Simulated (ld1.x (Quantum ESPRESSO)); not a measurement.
Building the PAW potential for Pt (LDA (PZ), scalar-relativistic).

ld1.x (Quantum ESPRESSO) 7.5 input, shortened:

```
&input
   title='Pt', zed=78., rel=1, dft='PZ', iswitch=3,
   config='[Xe] 4f14 5d9 6s1 6p0'
 /
 &inputp
   pseudotype=3, lpaw=.true., tm=.true., lloc=-1, rcloc=1.55,
   nlcc=.true., new_core_ps=.true., rcore=0.85,
   which_augfun='PSQ', rmatch_augfun_nc=.true.
 /
6
5S  1  0   2.00   0.00  1.25  1.75  0.0
6S  2  0   1.00   0.00  1.25  1.75  0.0
5P  2  1   6.00   0.00  1.90  2.10  0.0
6P  3  1   0.00   0.00  1.90  2.10  0.0
5D  3  2   9.00   0.00  1.20  1.35  0.0
5D  3  2   0.00   2.35  1.20  1.35  0.0
 &test
   configts(1)='5s2 5p6 5d9 6s1 6p0'
 /
```

All-electron outer shells of the reference configuration (LDA (PZ), scalar-relativistic, ld1.x):

```tsv
shell	level (eV)	outermost node (bohr)	outermost maximum (bohr)
4d	-306.79	0.20	0.42
5s	-102.20	0.49	0.87
4f	-70.51	–	0.38
5p	-56.29	0.53	0.98
5d	-6.38	0.57	1.26
6s	-5.97	1.14	2.38
6p	-0.96	1.36	3.55
```

Does the generator finish with these settings?

Yes, a potential is produced and its reference levels are reproduced.

Is the overlap operator S = 1 + Σ q|β⟩⟨β| positive definite (Bessel basis up to 400 Ry)?

No: its lowest eigenvalue is -0.399, in the p channel, so the generalised eigenproblem breaks down once the basis is large enough.

Its largest configuration-test error is +27 meV (5s2 5p6 5d8 6s0 6p0). Test run stopped at test 3 of 9 (negative rho).

The ghost test of this file was not conclusive. Its overlap operator is not positive definite in a basis up to 400 Ry (lowest eigenvalue p -0.40), so the file is unfit for use: the generalised eigenproblem breaks down once the basis is large enough, and its test numbers describe a broken file.

The run behind this took 4.7 s of wall time on one thread (processor not recorded).
